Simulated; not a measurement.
Reactions of C2H3AlClF, SMILES `C=[C](Cl)[AlH][F]`.

Calculated with an electronic-structure code (gas phase, PBE0-D4/def2-TZVP geometries, no zero-point term in ΔE). CCSD(T)/CBS adds triple-zeta CCSD(T) − MP2 to the extrapolated MP2 energy (def2 sets, frozen cores). This one scheme is used for every species. Functionals use def2-TZVPP. For Se outer-core shells are correlated without core-valence functions, which leaves a few kJ/mol of doubt a bond. Scalar relativity is left out up to krypton. Each species was taken in one conformer, which may not be the lowest. Close contacts that the SMILES don't draw, and that count in the energies: Al···F 1.96 Å in `FC[S][AlH][F]`.

```csv
reaction,CCSD(T)/CBS(def2) (eV)
`C=[C](Cl)[AlH][F]` + H₂S → `C=C(S)Cl` + `[F][AlH2]`,0.64
`C=[C](Cl)[AlH][F]` + `FCS` → `FC[S][AlH][F]` + `C=CCl`,-1.20
`C=[C](Cl)[AlH][F]` + H₂Se → `C=C(Cl)[SeH]` + `[F][AlH2]`,?
`C=[C](Cl)[AlH][F]` + `C[SiH3]` → `C[SiH2][AlH][F]` + `C=CCl`,0.18
```

**Question.** Fill in the missing values. (Best estimate.)

**Answer.** The program gave: `C=[C](Cl)[AlH][F]` + H₂Se → `C=C(Cl)[SeH]` + `[F][AlH2]`: +0.63 eV.

Largest T1 diagnostic: 0.013, for `FC[S][AlH][F]`.

Wall times of runs on species here (3 to 10 atoms): PBE0-D4/def2-TZVPP single point (11 runs), 0.25 to 4.7 s each; PBE0-D4/def2-TZVP vibrational analysis (11 runs), 2.9 s to 3.4 min each. They ran on 2 to 4 threads of various AMD EPYC, Arm Neoverse and Intel Xeon processors (where recorded). Some hosts were shared with other jobs. The program was a development build.
